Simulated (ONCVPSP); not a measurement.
## Building the ONCV potential for erbium (Er) (PBE, scalar-relativistic).

ONCVPSP 4.0.1 was run on this input:

```
# ATOM AND REFERENCE CONFIGURATION
# atsym  z   nc   nv     iexc    psfile
  Er 68.00    9    4        4      upf
#
#   n    l    f
    1    0    2.00
    2    0    2.00
    2    1    6.00
    3    0    2.00
    3    1    6.00
    3    2   10.00
    4    0    2.00
    4    1    6.00
    4    2   10.00
    4    3   12.00
    5    0    2.00
    5    1    6.00
    6    0    2.00
#
# PSEUDOPOTENTIAL AND OPTIMIZATION
# lmax
    3
#
#   l,   rc,      ep,       ncon, nbas, qcut
    0    2.00    0.00    3    6    5.70
    1    2.20    0.00    4    8    7.40
    2    2.05    0.07    4    9    4.90
    3    1.30    0.00    3    7   11.00
#
# LOCAL POTENTIAL
# lloc, lpopt,  rc(5),   dvloc0
    4    5    1.00    0.00
#
# VANDERBILT-KLEINMAN-BYLANDER PROJECTORs
# l, nproj, debl
    0    2    0.70
    1    3    1.30
    2    3    3.40
    3    2    1.10
#
# MODEL CORE CHARGE
# icmod, fcfact, rcfact
    3    1.75    1.25
#
# LOG DERIVATIVE ANALYSIS
# epsh1, epsh2, depsh
   -3.00    5.00    0.02
#
# OUTPUT GRID
# rlmax, drl
    6.00    0.01
#
# TEST CONFIGURATIONS
# ncnf
    4
# nvcnf
#   n    l    f
    4
    4    3   12.00
    5    0    2.00
    5    1    6.00
    6    0    1.00
#
    4
    4    3   12.00
    5    0    2.00
    5    1    6.00
    6    0    0.00
#
    4
    4    3   11.00
    5    0    2.00
    5    1    6.00
    6    0    0.00
#
    5
    4    3   12.00
    5    0    2.00
    5    1    6.00
    6    0    0.00
    6    1    1.00
#
```

Command:

```bash
oncvpsp.x < Er.dat > Er.out
```

The program printed (shortened: citation, most of the input echo, consistency checks and plot data are left out):

```
ONCVPSP  (Optimized Norm-Conservinng Vanderbilt PSeudopotential)
scalar-relativistic version 4.0.1

#   n    l    f        energy (Ha)
    1    0    2.00    -2.1085700E+03
    2    0    2.00    -3.5422781E+02
    2    1    6.00    -3.1327089E+02
    3    0    2.00    -7.9368619E+01
    3    1    6.00    -6.6912222E+01
    3    2   10.00    -5.1332466E+01
    4    0    2.00    -1.5655450E+01
    4    1    6.00    -1.1559801E+01
    4    2   10.00    -6.0764935E+00
    4    3   12.00    -1.1525825E-01
    5    0    2.00    -1.9058635E+00
    5    1    6.00    -9.6958197E-01
    6    0    2.00    -1.4079523E-01

Reference configufation results
  iterations    36
  all-electron total energy (Ha)   -1.30863697D+04

Begin loop to  construct optimized pseudo wave functions
and semi-local pseudopoentials for all angular momenta

Calculating optimized projector #   1

 for l=   0

    Fraction of norm inside rc  0.945069
    Optimizing pswf for qcut=   5.69 a_B^-1,  ecut=  16.20 Ha
    Residual kinetic energy error=  8.08D-06 Ha

    Energy error per electron        Cutoff
         Ha          eV             Ha
         0.01000     0.27211        7.78
         0.00100     0.02721       11.22
         0.00010     0.00272       13.60
         0.00001     0.00027       16.90

Calculating optimized projector #   2

 for l=   0

    Fraction of norm inside rc  0.046942
    Optimizing pswf for qcut=   5.69 a_B^-1,  ecut=  16.20 Ha
    Residual kinetic energy error=  4.92D-06 Ha

    Energy error per electron        Cutoff
         Ha          eV             Ha
         0.01000     0.27211        2.91
         0.00100     0.02721        9.92
         0.00010     0.00272       13.02
         0.00001     0.00027       15.68

   Wellstate for l =  1  n =  6
     eigenvalue =   0.3304
     asymptotic potential =   0.8304
     half-point radius =  3.7960

   Wellstate for l =  1  n =  7
     eigenvalue =   1.6304
     asymptotic potential =   2.1304
     half-point radius =  3.9200

Calculating optimized projector #   1

 for l=   1

    Fraction of norm inside rc  0.897183
    Optimizing pswf for qcut=   7.40 a_B^-1,  ecut=  27.36 Ha
    Residual kinetic energy error=  1.03D-08 Ha

    Energy error per electron        Cutoff
         Ha          eV             Ha
         0.01000     0.27211        6.01
         0.00100     0.02721        9.35
         0.00010     0.00272       16.47
         0.00001     0.00027       19.85

Calculating optimized projector #   2

 for l=   1

    Fraction of norm inside rc  0.131149
    Optimizing pswf for qcut=   7.40 a_B^-1,  ecut=  27.36 Ha
    Residual kinetic energy error=  2.59D-08 Ha

    Energy error per electron        Cutoff
         Ha          eV             Ha
         0.01000     0.27211        5.50
         0.00100     0.02721       10.91
         0.00010     0.00272       17.48
         0.00001     0.00027       21.21

Calculating optimized projector #   3

 for l=   1

    Fraction of norm inside rc  0.169822
    Optimizing pswf for qcut=   7.40 a_B^-1,  ecut=  27.36 Ha
    Residual kinetic energy error=  2.30D-07 Ha

    Energy error per electron        Cutoff
         Ha          eV             Ha
         0.01000     0.27211        6.20
         0.00100     0.02721       15.46
         0.00010     0.00272       19.88
         0.00001     0.00027       23.16

WARNING wellstate: moderately localized bound state found for n= 5 l=  2
WARNING scattering state with energy  0.05000000
WARNING will be used for the first projector

   Wellstate for l =  2  n =  5
     eigenvalue =   0.0500
     asymptotic potential =   0.5500
     half-point radius =  3.7731

   Wellstate for l =  2  n =  7
     eigenvalue =   3.4500
     asymptotic potential =   3.9500
     half-point radius =  3.2839

   Wellstate for l =  2  n =  9
     eigenvalue =   6.8500
     asymptotic potential =   7.3500
     half-point radius =  3.7452

Calculating optimized projector #   1

 for l=   2

    Fraction of norm inside rc  0.448264
    Optimizing pswf for qcut=   4.90 a_B^-1,  ecut=  12.02 Ha
    Residual kinetic energy error=  7.07D-05 Ha

    Energy error per electron        Cutoff
         Ha          eV             Ha
         0.01000     0.27211        7.03
         0.00100     0.02721        9.53
         0.00010     0.00272       11.77
         0.00001     0.00027       26.11

Calculating optimized projector #   2

 for l=   2

    Fraction of norm inside rc  0.169406
    Optimizing pswf for qcut=   4.90 a_B^-1,  ecut=  12.02 Ha
    Residual kinetic energy error=  9.02D-04 Ha

    Energy error per electron        Cutoff
         Ha          eV             Ha
         0.01000     0.27211        9.47
         0.00100     0.02721       12.05
         0.00010     0.00272       23.13
         0.00001     0.00027       47.87

Calculating optimized projector #   3

 for l=   2

    Fraction of norm inside rc  0.109429
    Optimizing pswf for qcut=   4.90 a_B^-1,  ecut=  12.02 Ha
    Residual kinetic energy error=  1.16D-02 Ha

    Energy error per electron        Cutoff
         Ha          eV             Ha
         0.01000     0.27211       12.00
         0.00100     0.02721       13.95
         0.00010     0.00272       27.91
         0.00001     0.00027       82.76

   Wellstate for l =  3  n =  5
     eigenvalue =   0.9847
     asymptotic potential =   1.4847
     half-point radius =  3.6485

Calculating optimized projector #   1

 for l=   3

    Fraction of norm inside rc  0.861532
    Optimizing pswf for qcut=  11.01 a_B^-1,  ecut=  60.59 Ha
    Residual kinetic energy error=  9.54D-04 Ha

    Energy error per electron        Cutoff
         Ha          eV             Ha
         0.01000     0.27211       52.86
         0.00100     0.02721       60.44
         0.00010     0.00272      183.28

Calculating optimized projector #   2

 for l=   3

    Fraction of norm inside rc  0.052630
    Optimizing pswf for qcut=  11.01 a_B^-1,  ecut=  60.59 Ha
    Residual kinetic energy error=  3.16D-04 Ha

    Energy error per electron        Cutoff
         Ha          eV             Ha
         0.01000     0.27211       48.45
         0.00100     0.02721       56.95
         0.00010     0.00272       77.54
         0.00001     0.00027      152.88

Construct Vanderbilt / Kleinmman-Bylander projectors

B matrix Hermiticity error, ll=   0
   1   2    1.4868E-04

  Orthonormal projector coefficients  1.5030E+01  1.3236E+00

B matrix Hermiticity error, ll=   1
   1   2    1.4515E-04
   1   3   -2.8564E-04
   2   3    8.5643E-05

  Orthonormal projector coefficients  1.4060E+01  2.2725E+00  2.4338E-01

B matrix Hermiticity error, ll=   2
   1   2   -2.5856E-04
   1   3   -2.4156E-04
   2   3   -3.0527E-04

  Orthonormal projector coefficients  1.0429E+01  1.8326E+00  2.3663E-01

B matrix Hermiticity error, ll=   3
   1   2    2.1876E-04

  Orthonormal projector coefficients -1.2307E+01 -5.7813E+00

Model core correction analysis
  based on d2Exc/dn_idn_j

d2excae - all-electron derivatives

   -1.941867D-02   -1.204459D-02   -9.018659D-03   -1.210047D-03
   -1.204440D-02   -2.605523D-02   -2.260281D-02   -1.387141D-03
   -9.018480D-03   -2.260275D-02   -2.325938D-02   -2.683340D-03
   -1.209795D-03   -1.386734D-03   -2.682342D-03   -2.741767D-02

d2excps - pseudofunction derivatives with no core correction

   -3.425503D-02   -1.996404D-02   -1.308730D-02   -1.715741D-03
   -1.996410D-02   -2.383056D-02   -2.100769D-02   -1.329177D-03
   -1.308720D-02   -2.100747D-02   -2.271701D-02   -2.622969D-03
   -1.715529D-03   -1.328577D-03   -2.621968D-03   -2.741967D-02

rms 2nd derivative error    4.934088E-03

rmatch, rhocmatch    0.7027   46.4534

Teter function model core charge with specified parameters

d2excps - pseudofunction derivatives with core correction

   -3.016253D-02   -1.805269D-02   -1.248703D-02   -1.569039D-03
   -1.805266D-02   -2.228792D-02   -2.063167D-02   -1.211324D-03
   -1.248691D-02   -2.063153D-02   -2.258381D-02   -2.595598D-03
   -1.568820D-03   -1.210908D-03   -2.594597D-03   -2.741050D-02

rms 2nd derivative error    3.827872E-03

Pseudoatom total energy -181.843798

Diagnostic tests using Vanderbilt-Kleinman-Bylander pseudopotentials
  1 or more projectors used as specified by nproj input data

   l    rcore       rmatch      e in        delta e   norm test  slope test

   0   2.0018741   2.0626553  -1.9058635   0.0000104   1.0002109   1.0002081
   0   2.0018741   2.0626553  -0.1407952   0.0000024   1.0000352   1.0000192

   1   2.2029490   2.2698353  -0.9695820  -0.0000000   1.0001101   1.0001137
   1   2.2029490   2.2698353   0.3304180   0.0000070   1.0002107   1.0002107
   1   2.2029490   2.2698353   1.6304180   0.0000270   1.0002102   1.0002102

   2   2.0503532   2.1126064   0.0500000   0.0000043   1.0000957   1.0000957
   2   2.0503532   2.1126064   3.4500000   0.0000780   1.0002676   1.0002676
   2   2.0503532   2.1126064   6.8500000   0.0000410   1.0005175   1.0005175

   3   1.3013141   1.3408248  -0.1152583  -0.0002068   1.0001720   0.9999815
   3   1.3013141   1.3408248   0.9847418   0.0000678   1.0005785   1.0005785

 Testing for bound ghosts
   n   l    E NL Schr. Eq   E Basis Diag.   E Cutoff

       0                       -3.229224     32.10  WARNING - GHOST(-)
   1   0       -1.905853       -1.905815     32.10
   2   0       -0.140793       -0.092918     32.10

   2   1       -0.969582       -0.969577     81.69

   3   2       -0.033604       -0.007746    131.61

   4   3       -0.115465       -0.112875    175.12

 Testing for highly-localized positive-energy ghosts
       l    <radius>/rc     E Basis Diag.   E Cutoff

       1        0.519294        8.476261     81.69  WARNING - GHOST(+)

Test configuration 0

   n   l     f        eae           eps        diff
   1   0  2.0000-2108.56997619
   2   0  2.0000 -354.22780503
   2   1  6.0000 -313.27089243
   3   0  2.0000  -79.36861949
   3   1  6.0000  -66.91222212
   3   2 10.0000  -51.33246577
   4   0  2.0000  -15.65544984
   4   1  6.0000  -11.55980146
   4   2 10.0000   -6.07649350
   4   3 12.0000   -0.11525825   -0.11546504   -2.07D-04
   5   0  2.0000   -1.90586348   -1.90585307    1.04D-05
   5   1  6.0000   -0.96958197   -0.96958201   -4.19D-08
   6   0  2.0000   -0.14079523   -0.14079280    2.43D-06

    Total energies and differences
      AE_ref= -1.30863697D+04  AE_tst= -1.30863697D+04  dif=  0.00D+00
      PS_ref= -1.81843798D+02  PS_tst= -1.81843798D+02  dif= -1.44D-09
      PSP excitation error=  1.44D-09

Test configuration 1

   n   l     f        eae           eps        diff
   1   0  2.0000-2108.81267531
   2   0  2.0000 -354.46951302
   2   1  6.0000 -313.51273759
   3   0  2.0000  -79.60899947
   3   1  6.0000  -67.15262835
   3   2 10.0000  -51.57299506
   4   0  2.0000  -15.89635261
   4   1  6.0000  -11.80091098
   4   2 10.0000   -6.31788778
   4   3 12.0000   -0.35717250   -0.35797457   -8.02D-04
   5   0  2.0000   -2.15041542   -2.14980877    6.07D-04
   5   1  6.0000   -1.21359491   -1.21314206    4.53D-04
   6   0  1.0000   -0.33288333   -0.33280123    8.21D-05

    Total energies and differences
      AE_ref= -1.30863697D+04  AE_tst= -1.30861342D+04  dif=  2.35D-01
      PS_ref= -1.81843798D+02  PS_tst= -1.81609188D+02  dif=  2.35D-01
      PSP excitation error=  8.76D-04

Test configuration 2

   n   l     f        eae           eps        diff
   1   0  2.0000-2109.09845160
   2   0  2.0000 -354.75338343
   2   1  6.0000 -313.79680787
   3   0  2.0000  -79.89071923
   3   1  6.0000  -67.43438579
   3   2 10.0000  -51.85494456
   4   0  2.0000  -16.17887930
   4   1  6.0000  -12.08374539
   4   2 10.0000   -6.60113079
   4   3 12.0000   -0.64079225   -0.64271837   -1.93D-03
   5   0  2.0000   -2.43733298   -2.43601979    1.31D-03
   5   1  6.0000   -1.49837170   -1.49731236    1.06D-03

    Total energies and differences
      AE_ref= -1.30863697D+04  AE_tst= -1.30856947D+04  dif=  6.75D-01
      PS_ref= -1.81843798D+02  PS_tst= -1.81169845D+02  dif=  6.74D-01
      PSP excitation error=  1.04D-03

Test configuration 3

psatom: WARNING lschvkbb convergence error n,l,iter=   4   3   3
ea(ii),et,emin,emax -1.154650E-01 -1.270115E-01 -1.270115E-01 -1.270115E-01
run_config: WARNING for fully non-local PS atom, stg. 1
 WARNING no output for configuration 4

Test configuration 4

   n   l     f        eae           eps        diff
   1   0  2.0000-2108.86512620
   2   0  2.0000 -354.52136570
   2   1  6.0000 -313.56461919
   3   0  2.0000  -79.66014798
   3   1  6.0000  -67.20378536
   3   2 10.0000  -51.62423036
   4   0  2.0000  -15.94794496
   4   1  6.0000  -11.85262913
   4   2 10.0000   -6.36977765
   4   3 12.0000   -0.40931548   -0.41074273   -1.43D-03
   5   0  2.0000   -2.20442286   -2.20351012    9.13D-04
   5   1  6.0000   -1.26656081   -1.26571329    8.48D-04
   6   1  1.0000   -0.22892974   -0.22886422    6.55D-05

    Total energies and differences
      AE_ref= -1.30863697D+04  AE_tst= -1.30860012D+04  dif=  3.68D-01
      PS_ref= -1.81843798D+02  PS_tst= -1.81476310D+02  dif=  3.67D-01
      PSP excitation error=  9.48D-04
```

Note: ghosts flagged at negative energy: s at -87.9 eV; GHOST(+) flagged for p at 230.7 eV. A true bound ghost makes a file unfit for plane-wave use.

The run took about 5.9 s on one core of a shared server CPU.
